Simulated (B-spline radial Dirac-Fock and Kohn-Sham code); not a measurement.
## How the binding energies of Md²⁵⁺ add up

System: Md²⁵⁺ in the configuration [Xe] 4f14 5d8; nuclear rms radius 5.8921 fm (A = 258).

The run's input, task.json:

```json
{"items": [{
  "Z": 101,
  "q": 25,
  "cfg": [[1, 0, 2], [2, 0, 2], [2, 1, 6], [3, 0, 2], [3, 1, 6], [3, 2, 10], [4, 0, 2], [4, 1, 6], [4, 2, 10], [4, 3, 14], [5, 0, 2], [5, 1, 6], [5, 2, 8]],
  "A": 258,
  "rrms": 5.8921,
  "do": ["binding"]
}]}
```

Command: `python xray_run.py task.json out`

These are calculated numbers from a radial B-spline solver; the model is Dirac-Fock (average of configuration) total-energy differences with a finite nucleus, the Breit interaction including its frequency dependence, and self-energy and vacuum-polarisation corrections. Electron correlation is not included. Energies are counted from the vacuum level. Subshells whose hole state is unreliable or did not converge are left out.

All terms are in eV, carry their sign (relaxation lowers the binding energy) and add up to the binding energy; ⟨r⟩ is the mean radius of the orbital in the initial state.

```
subshell  −ε (Koopmans)  relaxation    Gaunt  retardation      QED  binding energy  ⟨r⟩ (bohr)
      1s       147319.5     -102.15  -741.49        72.36  -358.95        146189.3       0.012
      2s        29272.5      -56.14   -95.51         7.77   -63.32         29065.3       0.049
   2p1/2        28322.2      -62.79  -159.26        13.80    -8.20         28105.8       0.039
   2p3/2        22158.5      -54.48   -95.33        23.99    -8.96         22023.7       0.050
      3s         8173.5      -27.58   -20.02         1.73   -14.81          8112.8       0.127
   3p1/2         7737.9      -29.43   -32.74         2.25    -2.38          7675.6       0.119
   3p3/2         6269.4      -25.05   -19.13         5.06    -2.52          6227.7       0.139
      4s         2698.5       -9.05    -5.12         0.47    -4.10          2680.7       0.274
   4p1/2         2494.9       -9.33    -8.33         0.56    -0.57          2477.2       0.270
   4p3/2         2086.8       -7.36    -4.48         1.31    -0.64          2075.6       0.308
   4f5/2         1274.7       -8.42    -0.41        -0.06     0.29          1266.1       0.293
   4f7/2         1254.5       -8.13     0.08        -0.05     0.21          1246.6       0.298
      5s         1091.2       -1.55    -1.49         0.14    -1.19          1087.1       0.544
   5p1/2         1000.7       -1.53    -2.30         0.15    -0.15           996.8       0.555
   5p3/2          883.7       -1.12    -1.23         0.38    -0.17           881.5       0.618
      5d          734.3       -0.96    -0.53         0.08     0.06           733.0       0.666
```

For the deepest level, K (1s), the Breit terms make up -0.458 % of the binding energy, QED -0.246 % and orbital relaxation -0.070 %.

Spin-orbit splittings: 2p 6082.1 eV, 3p 1447.9 eV, 4p 401.6 eV, 4f 19.46 eV, 5p 115.3 eV.

Going to the tabulated ground configuration of the next ion removes an electron from O4,5 (5d), computed at 733.0 eV. NIST lists 723 ± 4 eV as the ionisation energy of this species (theoretical), -10.00 eV from the computed value. Where a p, d or f shell is open in either ion the computed value averages over both j values and all terms, while the table refers to the lowest levels; that difference holds spin-orbit splitting (largest in heavy or highly charged ions), term energies where several electrons share open shells, and correlation, and it can reach 10 % or more.
